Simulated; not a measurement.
Compare A (`OC1(S)C[SiH2]1`) with its isomer B (`COC([SiH3])=S`).

Gas-phase electronic energies from the program, PBE0-D4/def2-TZVP geometries. CCSD(T)/CBS adds triple-zeta CCSD(T) − MP2 to the extrapolated MP2 energy (def2 sets, frozen cores). Functionals use def2-TZVPP. B3LYP here is the variant with VWN-RPA as its local correlation; programs differ in this. Each species was taken in one conformer, which may not be the lowest.

Task: Which is lower in electronic energy at CCSD(T)/CBS, and by how much? (An estimate is asked.)

Result: The calculation gave: B, by 6.7 kcal/mol.

Task: Give E(B) − E(A) in kcal/mol with PBE0-D4, ωB97M-V, B3LYP-D4, CCSD(T)/def2-SVP, B3LYP, MP2/def2-TZVPP, CCSD(T)/def2-TZVPP. (An estimate is asked.)

Result: Computed: PBE0-D4 -4.8, ωB97M-V -5.7, B3LYP-D4 -11.0, CCSD(T)/def2-SVP -11.0, B3LYP -11.5, MP2/def2-TZVPP -6.1, CCSD(T)/def2-TZVPP -8.3. None reverses the order clearly.

Task: Does the order hold for the free energy at 298.15 K (harmonic terms from PBE0-D4)? (Best estimate.)

Result: Computed: Yes: G(B) − G(A) = -7.7 kcal/mol, for one conformer each. Modes under 60 cm⁻¹, often nearly free rotors, make the harmonic entropy too high.

Largest T1 diagnostic: 0.017.

From PBE to PBE0 (25 % exact exchange), in def2-TZVPP and without D4, E(B) − E(A) moves by +2.7 kcal/mol. Leaving LDA and LC-ωPBE aside and taking each functional with its dispersion term where it has one, the values, not all of them listed here, spread over 9.1 kcal/mol, from BLYP-D4 to PBE-QIDH. LDA lies +5.0 kcal/mol from PBE without D4.

Wall-clock times of runs on species here (11 atoms): BLYP-D4/def2-TZVPP single point (2 runs), 2.2 to 2.4 s each; CCSD(T)/def2-SVP single point (2 runs), 4.7 to 5.5 s each; wB97M-V/def2-TZVPP single point (2 runs), 12 to 14 s each; PBE0-D4/def2-TZVP vibrational analysis (2 runs), 2.5 to 3.1 min each. They ran on 4 threads of Arm Neoverse V2 (where recorded). Some hosts were shared, and the program was a development build.
